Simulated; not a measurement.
C14H10O4Ru2⁺, that is [CpRu(CO)2]2 bridged with one electron fewer. Total charge 1; doublet. Geometry PBE-D4/def2-SVP, that of the neutral singlet; atoms count from 1.

```xyz
30

Ru   -0.137    1.177    0.663
C     1.669    1.307    1.015
O     2.809    1.419    1.253
C    -0.195   -0.751    1.292
O    -0.350   -1.343    2.313
Ru    0.138   -1.176   -0.664
C    -1.669   -1.309   -1.013
O    -2.809   -1.421   -1.250
C     0.195    0.752   -1.294
O     0.348    1.345   -2.315
C    -2.394    1.712    0.546
C    -1.640    2.808    0.002
C    -0.786    3.307    1.031
C    -1.036    2.535    2.235
C    -2.040    1.568    1.931
C     0.992   -2.596   -2.200
C     1.990   -1.598   -1.990
C     2.407   -1.668   -0.617
C     1.699   -2.750    0.012
C     0.811   -3.315   -0.951
H    -3.132    1.107    0.005
H    -1.679    3.166   -1.033
H    -0.089    4.149    0.941
H    -0.560    2.691    3.211
H    -2.437    0.815    2.623
H     0.477   -2.809   -3.145
H     2.341   -0.873   -2.734
H     3.155   -1.025   -0.138
H     1.790   -3.056    1.061
H     0.135   -4.164   -0.789
```

In the def2 sets Ru takes a core potential; there is no spin–orbit coupling. Single mean-field runs in def2-TZVP are fitted with def2-universal-jkfit.

(1) Estimate the Mulliken populations of the heavy atoms from the PBE0/def2-TZVP orbitals of the program.

(2) Where does the spin sit?

(3) And the Mayer bond orders between heavy atoms (over 0.3)?

Answers

(1) 
```csv
atom,charge (e),spin (α − β),d electrons
Ru1,0.34,0.09,6.65
C2,0.00,-0.01,–
O3,-0.11,0.02,–
C4,0.00,0.05,–
O5,-0.13,0.17,–
Ru6,0.34,0.09,6.65
C7,0.00,-0.01,–
O8,-0.11,0.02,–
C9,0.00,0.05,–
O10,-0.13,0.17,–
C11,-0.13,-0.02,–
C12,-0.08,0.09,–
C13,-0.14,0.01,–
C14,-0.13,0.02,–
C15,-0.09,0.09,–
C16,-0.13,0.01,–
C17,-0.09,0.09,–
C18,-0.13,-0.02,–
C19,-0.09,0.09,–
C20,-0.13,0.02,–
```
Mulliken values depend strongly on the basis.

(2) Summed by element: Ru 0.18, C 0.46, O 0.37, H -0.02, of 1 unpaired in all. Largest on single atoms: O10 0.17, O5 0.17, C12 0.09.

(3) Ru1–C2 1.10 (1.85 Å); Ru1–C4 0.75 (2.03 Å); Ru1–Ru6 0.33 (2.72 Å); Ru1–C9 0.75 (2.03 Å); Ru1–C11 0.42 (2.32 Å); Ru1–C12 0.39 (2.31 Å); Ru1–C13 0.44 (2.26 Å); Ru1–C14 0.44 (2.26 Å); Ru1–C15 0.39 (2.32 Å); C4–Ru6 0.75 (2.03 Å); Ru6–C7 1.10 (1.85 Å); Ru6–C9 0.75 (2.03 Å); Ru6–C16 0.44 (2.26 Å); Ru6–C17 0.39 (2.32 Å); Ru6–C18 0.42 (2.32 Å); Ru6–C19 0.39 (2.32 Å); Ru6–C20 0.44 (2.26 Å); C2–O3 2.23 (1.17 Å); C4–O5 2.08 (1.19 Å); C7–O8 2.23 (1.17 Å); C9–O10 2.08 (1.19 Å); C11–C12 1.20 (1.44 Å); C11–C15 1.21 (1.44 Å); C12–C13 1.26 (1.43 Å); C13–C14 1.16 (1.45 Å); C14–C15 1.25 (1.43 Å); C16–C17 1.25 (1.43 Å); C16–C20 1.15 (1.45 Å); C17–C18 1.20 (1.44 Å); C18–C19 1.21 (1.44 Å); C19–C20 1.25 (1.43 Å).
